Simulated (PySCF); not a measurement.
Choosing a molecule for a target property.

All species are isolated and taken at one optimised geometry, non-relativistic unless stated; the electronic structure was computed with PySCF and density fitting.

The conformers computed, where there is a choice (atom-mapped SMILES and torsion angles):
- `[CH2:1]=[CH:2][c:3]1[cH:4][pH:5][cH:6][c:7]1[C:8]([F:9])([F:10])[F:11]`: C1–C2–C3–C4 -27°, C6–C7–C8–F9 -114°
- `[CH2:1]=[C:2]([CH3:3])[C@@H:4]1[CH2:5][SiH2:6][C@@H:7]1[CH2:8][F:9]`: C1–C2–C4–C5 -167°, Si6–C7–C8–F9 71°
- `[CH2:1]=[N:2]/[N:3]=[CH:4]/[C:5]([CH3:6])([CH3:7])[CH3:8]`: C1–N2–N3–C4 99°, N3–C4–C5–C6 122°
- `[O:1]=[S:2](=[O:3])([Cl:4])[c:5]1[cH:6][cH:7][c:8]([Cl:9])[cH:10][cH:11]1`: O1–S2–C5–C6 159°
- `[CH3:1][C:2]([CH3:3])([CH3:4])[n:5]1[cH:6][cH:7][c:8]([C:9]#[N:10])[n:11]1`: C1–C2–N5–C6 180°
- `[N:1]#[C:2][SiH2:3][Si@@:4]([NH2:5])([C:6]#[N:7])[S:8][SiH3:9]`: C2–Si3–Si4–N5 -43°, Si3–Si4–S8–Si9 -65°, H–N5–Si4–Si3 -152°, H–N5–Si4–Si3 54°
- `[CH3:1][CH:2]([CH3:3])[CH2:4][P:5]([CH3:6])[CH2:7][SiH3:8]`: C1–C2–C4–P5 174°, C2–C4–P5–C6 -173°, C4–P5–C7–Si8 -39°

Question: Wanted: HOMO–LUMO gap below 6 eV (PBE0/pcSseg-1) and smallest rotational constant below 0.5 GHz (GFN2-xTB), at GFN2-xTB geometries. Which candidate meets both?
A. `C=N/N=C/C(C)(C)C`
B. `N#C[SiH2][Si@@](N)(C#N)S[SiH3]`
C. `CC(C)(C)n1ccc(C#N)n1`
D. `O=S(=O)(Cl)c1ccc(cc1)Cl`
E. `C([C@H]1[C@H]([SiH2]C1)CF)(=C)C`
F. `C=Cc1c[pH]cc1C(F)(F)F`

Answer: D. Computed values:
| species | HOMO–LUMO gap | smallest rotational constant |
| --- | --- | --- |
| C=Cc1c[pH]cc1C(F)(F)F | 4.96 eV | 0.556 GHz |
| O=S(=O)(Cl)c1ccc(cc1)Cl | 5.91 eV | 0.346 GHz |
| N#C[SiH2][Si@@](N)(C#N)S[SiH3] | 6.09 eV | 0.483 GHz |
| C=N/N=C/C(C)(C)C | 6.67 eV | 1.030 GHz |
| CC(C)(C)n1ccc(C#N)n1 | 6.93 eV | 0.608 GHz |
| C([C@H]1[C@H]([SiH2]C1)CF)(=C)C | 7.13 eV | 0.804 GHz |

Question: Wanted: HOMO energy below -8 eV (PBE0/pcSseg-1) and dipole moment above 1 D (PBE0/pcSseg-1), at GFN2-xTB geometries. Which candidate meets both?
A. `C=Cc1c[pH]cc1C(F)(F)F`
B. `CC(C)(C)N1C=CC(C#N)=N1`
C. `O=S(=O)(Cl)c1ccc(Cl)cc1`
D. `C=C(C)[C@@H]1C[SiH2][C@@H]1CF`
E. `CC(C)CP(C)C[SiH3]`

Answer: C. Computed values:
| species | HOMO energy | dipole moment |
| --- | --- | --- |
| O=S(=O)(Cl)c1ccc(Cl)cc1 | -8.16 eV | 3.73 D |
| CC(C)(C)N1C=CC(C#N)=N1 | -7.57 eV | 7.02 D |
| C=C(C)[C@@H]1C[SiH2][C@@H]1CF | -7.11 eV | 1.96 D |
| C=Cc1c[pH]cc1C(F)(F)F | -6.93 eV | 2.41 D |
| CC(C)CP(C)C[SiH3] | -6.29 eV | 0.62 D |

Cost: 7 timed runs behind this (PBE0/pcSseg-1 NMR shielding; inputs of 15 to 25 atoms) needed 48 s to 2.5 min of wall time each (median 94 s), on one thread of Arm Neoverse V1 or Intel Xeon at 2.5 GHz (where recorded). Some hosts were shared, so the times are rough.
